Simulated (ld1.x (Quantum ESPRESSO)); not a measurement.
Plane-wave convergence, PAW potential for polonium (Po)

| Quantity | Value |
| --- | --- |
| Element | Po |
| Generator | ld1.x (Quantum ESPRESSO) 7.5 |
| Type | PAW |
| Functional | PBEsol |
| Relativity | scalar-relativistic |
| Frozen core | [Kr] 4d10 4f14 5s2 |
| Valence charge | 22 |
| Reference configuration | 5p6 5d10 6s2 6p4 |
| Partial waves | 6s (bound): rcut 1.70, rcutus 2.10 bohr; 6s channel at -0.4 Ry: rcut 1.70, rcutus 2.10 bohr; 5p (bound): rcut 1.60, rcutus 1.70 bohr; 6p (bound): rcut 1.60, rcutus 1.70 bohr; 5d (bound): rcut 1.75, rcutus 1.85 bohr; 5d channel at 1.45 Ry: rcut 1.75, rcutus 1.85 bohr |
| Local potential | all-electron potential smoothed inside 1.85 bohr (lloc = -1) |
| Core correction | Bessel-smoothed model core, default radius (core density twice the valence density) |
| Augmentation charge | BESSEL, radius 1.70 bohr |

The pseudo-atom Hamiltonian at the reference potential is diagonalised in spherical Bessel functions j_l(qr) that vanish at 20 bohr, with q² up to the cutoff. All-electron valence levels (Ry): 6s -1.2474, 5p -7.8015, 6p -0.4152, 5d -2.4405.

How do the lowest levels (Ry) of each channel move with the cutoff, and are there ghosts?

```csv
cutoff (Ry),s #1,p #1,p #2,p #3,d #1,f #1,Σ f·Δε (mRy)
8,-1.2470,-3.2648,-0.1589,0.0428,-1.4890,0.1117,37761.7
12,-1.2472,-6.1114,-0.3437,0.0298,-2.1049,0.1117,13783.2
21,-1.2474,-7.7227,-0.4138,0.0262,-2.4114,0.1117,769.6
30,-1.2474,-7.7996,-0.4148,0.0262,-2.4379,0.1117,38.4
45,-1.2474,-7.8010,-0.4152,0.0261,-2.4400,0.1117,8.6
55,-1.2475,-7.8013,-0.4152,0.0261,-2.4404,0.1117,2.2
80,-1.2475,-7.8014,-0.4152,0.0261,-2.4404,0.1117,0.6
100,-1.2475,-7.8014,-0.4152,0.0261,-2.4405,0.1117,0.4
400,-1.2475,-7.8015,-0.4152,0.0261,-2.4405,0.1117,0.0
```

Result: no extra level below or beside the all-electron valence levels (s, p, d, f tested); 10 mRy is reached at 45 Ry and 1 mRy at 80 Ry.

Its largest configuration-test error is +517 meV.

Time and hardware: the run behind this needed 5 s of wall time on one thread (processor not recorded).
